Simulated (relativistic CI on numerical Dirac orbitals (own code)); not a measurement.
Slater and spin-orbit integrals, Fr25+

Method of calculation: Dirac-Coulomb-Breit CI, KLI orbitals optimised for each configuration, model QED, unscaled Slater integrals (own radial code, finite nucleus).

Slater integrals F^k, G^k are unscaled and averaged over j, outside the closed core [Kr] 4d10; ζ comes from projecting the Hamiltonian with its Breit term on Σ l·s of the shell.

- 4f¹⁴5s5p: G^1(5s,5p) = 184130, ζ(5p) = 260030 cm⁻¹; <r>(5s) = 0.6859, <r^2>(5s) = 0.5239, <r>(5p) = 0.7389, <r^2>(5p) = 0.6101 (bohr units).
- 4f¹⁴5s5d: G^2(5s,5d) = 124120, ζ(5d) = 28550 cm⁻¹; <r>(5s) = 0.6858, <r^2>(5s) = 0.5237, <r>(5d) = 0.807, <r^2>(5d) = 0.731 (bohr units).
- 4f¹³5s²5p: ζ(4f) = 17698, F^2(4f,5p) = 109110, G^2(4f,5p) = 34776, G^4(4f,5p) = 32201, ζ(5p) = 265400 cm⁻¹; <r>(4f) = 0.3775, <r^2>(4f) = 0.1657, <r>(5p) = 0.7353, <r^2>(5p) = 0.6041 (bohr units).

Averages of the first 10 configurations, taken without configuration mixing, which lowers the lowest level and can move excited configurations by several eV; other configurations of the list can lie among them:

```csv
Configuration,Parity,States,Average energy above the lowest level (eV)
4f¹⁴5s²,even,1,1.1
4f¹⁴5s5p,odd,12,86.9
4f¹⁴5s5d,even,20,200.4
4f¹³5s²5p,even,84,174.1
4f¹⁴5s5f,odd,28,314.0
4f¹⁴5p5d,odd,60,290.0
4f¹⁴5s5g,even,36,408.0
4f¹³5s²5d,odd,140,290.7
4f¹⁴5p²,even,15,179.0
4f¹³5p³,even,280,358.6
```

The run behind this took 2.3 s of wall time on one thread of Intel Xeon 6975P-C (Granite Rapids). The host was shared with other jobs, which can slow a run.
